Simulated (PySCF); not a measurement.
# Quadrupole couplings in `[O+]#[C-]->[Au][c]1ccccc1`, C₇H₅AuO

Geometry:
| atom | x (Å) | y (Å) | z (Å) |
| --- | --- | --- | --- |
| Au1 | -0.084 | 0.009 | 2.537 |
| C2 | -0.152 | 0.016 | 4.499 |
| O3 | -0.192 | 0.020 | 5.629 |
| C4 | -0.017 | 0.001 | 0.508 |
| C5 | -1.189 | -0.125 | -0.262 |
| C6 | -1.145 | -0.133 | -1.656 |
| C7 | 0.075 | -0.014 | -2.319 |
| C8 | 1.250 | 0.112 | -1.579 |
| C9 | 1.203 | 0.119 | -0.185 |
| H10 | -2.159 | -0.219 | 0.232 |
| H11 | -2.071 | -0.231 | -2.228 |
| H12 | 0.111 | -0.020 | -3.412 |
| H13 | 2.212 | 0.205 | -2.091 |
| H14 | 2.140 | 0.219 | 0.369 |

[PySCF 2.14 with density-fitted X2C routines: field gradients with picture change; PBE0/pcSseg-1 (x2c-TZVPall-2c with s functions decontracted on Au), two-component X2C with spin–orbit coupling (screened-nuclear two-electron part), no solvent, Gaussian nuclear model, structure from PBE0-D3(BJ)/def2-SVP]

Quadrupole moments (barn): 197Au 0.547, 17O -0.02558. Density functionals give field gradients at transition metals only roughly, most of all for d10 centres.

Q: Give Vzz, the asymmetry η and eQq/h.

A: 
```json
{"nucleus": "197Au", "atoms": "Au1", "Vzz (au)": "-9.071", "η": "0.11", "eQq/h (MHz)": "-1165.9"}
{"nucleus": "17O", "atoms": "O3", "Vzz (au)": "-0.433", "η": "0.13", "eQq/h (MHz)": "2.60"}
```

Q: Where would the pure NQR of 197Au at Au1 lie?

A: I = 3/2: ν = ½|eQq/h|(1 + η²/3)^½ = 584 MHz, an estimate for the free molecule; solids mostly lie some per cent lower.

Q: What do the heavy atoms' gradients become without picture change?

A: 
```csv
atoms,with picture change,without
Au1,-9.071,-12.438
```

Vzz in au. Without picture change the untransformed operator acts on decoupled orbitals, whose amplitude near the nucleus is too large.

Time and hardware: the PySCF run behind this (14 atoms in its input) took 12 min on one thread of Arm Neoverse V1, with a peak memory of 2.1 GiB. The host was shared with other jobs, which can slow a run.
